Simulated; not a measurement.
Species: neutral copernicium. Configuration: [Rn] 5f14 6d10 7s2 (a chosen configuration; the ground configuration is not known).

Calculated with a radial shooting solver on a logarithmic mesh with Libxc functionals: non-relativistic Kohn-Sham, PBE, spin-polarised, spherical densities, point nucleus; relativity is left out, which matters for an element this heavy.

Energy parts (eV):
part                       energy
total                 -1114117.33
kinetic                1113934.94
electron-nucleus      -2640850.04
Hartree                 429140.69
exchange-correlation    -16342.92

Orbitals (lengths in bohr, moments of r in powers of bohr; r(max) is where P^2 peaks):
orbital  occ.  eigenvalue (eV)    r(max)
1s          2        -151137.3  0.008959
2s          2        -27285.65   0.04822
2p          6        -26569.12   0.03723
3s          2        -7348.954    0.1288
3p          6        -6982.884    0.1202
3d         10        -6298.375   0.09290
4s          2        -2069.938    0.2739
4p          6        -1889.362    0.2693
4d         10        -1549.723    0.2551
4f         14        -1070.875    0.2089
5s          2        -503.3141    0.5356
5p          6        -424.1813    0.5436
5d         10        -280.2341    0.5603
5f         14         -95.8822    0.5953
6s          2         -78.6297     1.080
6p          6         -52.5686     1.147
6d         10         -12.3252     1.366
7s          2          -4.8530     2.800

The highest occupied level is 7s at -4.853 eV. The density falls to 0.001 e/bohr^3 at r = 4.75 bohr. Virial ratio -V/T = 2.00016. The electron density at the nucleus is 1.021e+06 e/bohr^3. Summed over all electrons, <r^2> = 89.50 bohr^2, which gives a Langevin (diamagnetic) susceptibility term of -70.9 x 10^-6 cm^3/mol.

Run time: the run behind this took 0.53 s (wall time) on one thread (processor not recorded).
